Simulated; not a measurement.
`C[Si](C)(C)[Si](C)(C)[Si](C)(C)[Si](C)(C)[Si](C)(C)[Si](C)(C)[Si](C)(C)C` with charge -1. Charge -1, multiplicity 2. Geometry PBE-D4/def2-SVP, that of the neutral singlet; atoms count from 1.

Cartesian coordinates in Å:
```
C -2.760 -1.017 5.713
Si -2.338 -1.189 3.865
C -3.531 -2.447 3.083
C -0.560 -1.838 3.697
Si -2.628 0.912 2.830
C -4.506 1.279 2.797
C -1.774 2.272 3.865
Si -1.833 0.920 0.604
C -2.167 -0.778 -0.200
C -2.817 2.239 -0.370
Si 0.440 1.548 0.512
C 0.518 3.421 0.890
C 1.524 0.642 1.795
Si 1.340 1.200 -1.648
C 0.030 1.553 -2.992
C 2.783 2.433 -1.885
Si 2.237 -0.970 -1.871
C 3.885 -1.037 -0.907
C 1.076 -2.326 -1.193
Si 2.662 -1.425 -4.149
C 3.710 -3.007 -4.292
C 1.020 -1.694 -5.070
C 3.604 0.013 -4.961
H -2.666 -1.993 6.237
H -2.082 -0.296 6.215
H -3.800 -0.657 5.853
H -4.584 -2.110 3.177
H -3.445 -3.434 3.585
H -3.316 -2.593 2.005
H -0.455 -2.822 4.202
H -0.279 -1.970 2.633
H 0.173 -1.142 4.154
H -4.932 1.274 3.822
H -5.049 0.519 2.199
H -4.708 2.274 2.348
H -1.933 3.275 3.417
H -0.681 2.101 3.936
H -2.184 2.292 4.897
H -1.861 -0.780 -1.267
H -3.249 -1.022 -0.154
H -1.612 -1.589 0.313
H -2.493 2.282 -1.430
H -2.679 3.247 0.072
H -3.903 2.007 -0.352
H 0.113 3.646 1.898
H 1.567 3.783 0.852
H -0.067 4.002 0.148
H 2.573 0.997 1.730
H 1.163 0.828 2.828
H 1.524 -0.454 1.629
H -0.399 2.569 -2.869
H 0.482 1.496 -4.004
H -0.804 0.823 -2.948
H 2.420 3.480 -1.815
H 3.267 2.302 -2.875
H 3.558 2.290 -1.105
H 4.601 -0.282 -1.290
H 4.358 -2.037 -1.009
H 3.728 -0.842 0.174
H 1.543 -3.327 -1.306
H 0.859 -2.171 -0.116
H 0.109 -2.338 -1.735
H 4.688 -2.886 -3.781
H 3.192 -3.872 -3.829
H 3.909 -3.259 -5.355
H 0.375 -0.793 -5.020
H 1.202 -1.925 -6.141
H 0.453 -2.541 -4.633
H 2.997 0.942 -4.962
H 4.552 0.229 -4.427
H 3.857 -0.227 -6.016
```

Single mean-field runs in def2-SVP are fitted with def2-universal-jkfit. The highest occupied level of the charge -1 doublet lies above zero (up to 2.14 eV). By energy differences it is unbound by 1.03 eV (vertical, to the charge 0 singlet, at PBE0-D4/def2-SVP) and held by the finite basis.

Estimate the Mulliken populations of the heavy atoms from the PBE0/def2-SVP orbitals of the program.


| atom | charge (e) | spin (α − β) |
| --- | --- | --- |
| C1 | -0.31 | 0.00 |
| Si2 | 0.35 | 0.01 |
| C3 | -0.31 | 0.00 |
| C4 | -0.31 | -0.01 |
| Si5 | 0.09 | 0.19 |
| C6 | -0.28 | -0.01 |
| C7 | -0.27 | -0.02 |
| Si8 | 0.16 | 0.13 |
| C9 | -0.30 | -0.02 |
| C10 | -0.28 | -0.02 |
| Si11 | 0.14 | 0.19 |
| C12 | -0.30 | -0.01 |
| C13 | -0.25 | -0.03 |
| Si14 | 0.11 | 0.22 |
| C15 | -0.25 | -0.03 |
| C16 | -0.29 | -0.01 |
| Si17 | 0.16 | 0.08 |
| C18 | -0.28 | -0.02 |
| C19 | -0.31 | -0.01 |
| Si20 | 0.32 | 0.07 |
| C21 | -0.30 | -0.01 |
| C22 | -0.31 | -0.01 |
| C23 | -0.32 | -0.01 |
Mulliken values and Mayer orders depend strongly on the basis.

Where does the spin sit?

Summed by element: C -0.22, Si 0.88, H 0.34, of 1 unpaired in all. Largest on single atoms: Si14 0.22, Si5 0.19, Si11 0.19.

And the Mayer bond orders between bonded heavy atoms (over 0.3)?

C1–Si2 0.98 (1.90 Å); Si2–C3 1.00 (1.90 Å); Si2–C4 1.01 (1.90 Å); Si2–Si5 0.96 (2.36 Å); Si5–C6 0.93 (1.91 Å); Si5–C7 0.97 (1.91 Å); Si5–Si8 0.94 (2.36 Å); Si8–C9 0.99 (1.91 Å); Si8–C10 0.99 (1.91 Å); Si8–Si11 0.94 (2.36 Å); Si11–C12 0.98 (1.91 Å); Si11–C13 0.96 (1.91 Å); Si11–Si14 0.91 (2.37 Å); Si14–C15 0.95 (1.91 Å); Si14–C16 0.96 (1.91 Å); Si14–Si17 0.95 (2.36 Å); Si17–C18 0.98 (1.91 Å); Si17–C19 1.00 (1.91 Å); Si17–Si20 0.93 (2.36 Å); Si20–C21 0.97 (1.90 Å); Si20–C22 1.00 (1.90 Å); Si20–C23 1.00 (1.90 Å).
